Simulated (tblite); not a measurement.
Calculated harmonic vibrations of the isolated species, GFN2-xTB (tblite), most abundant isotopes, no scaling. Errors from tens to a few hundred cm⁻¹ against measured bands are possible. One conformer each. Thermal functions are those of the rigid rotor and harmonic oscillator, without mixing of conformers.

Problem. Order these by their heat capacity Cp at 500 K, highest first (cal/(mol K)).
A. `COc1ccsc1C(=O)Cl`
B. `CC(C)(C)N1CCC=N1`
C. `C=N/N=C(/C)C(C)(C)C`
D. `C=CN(C)N1CCCC1`
E. `C=CN(C)N(C)C1CC1`

Solution. C (64.8), E (64.4), B (63.0), D (62.4), A (51.8).

```
             SMILES  atoms  mass (u)  symmetry number  modes under 300 cm⁻¹  ZPE (kcal/mol)  S translation (cal/(mol K))  S rotation  S vibration      S    Cp
C=N/N=C(/C)C(C)(C)C     23    126.12                1                    10           124.8                         43.0        30.6         55.9  129.5  64.8
   C=CN(C)N(C)C1CC1     23    126.12                1                     8           124.8                         43.0        30.6         53.6  127.2  64.4
   CC(C)(C)N1CCC=N1     23    126.12                1                     7           126.6                         43.0        30.3         49.1  122.4  63.0
     C=CN(C)N1CCCC1     23    126.12                1                     7           126.6                         43.0        30.5         49.1  122.6  62.4
   COc1ccsc1C(=O)Cl     15    175.97                1                     8            60.5                         44.0        32.1         47.2  123.3  51.8
```

Entropies and Cp are for 500 K and 1 bar.

Run time: one of the runs behind this, the GFN2-xTB harmonic vibrations run (23 atoms in its input), took 0.95 s (wall time) on one thread of Arm Neoverse V1, with a peak memory of 0.18 GiB. The host was shared, so the time is rough.
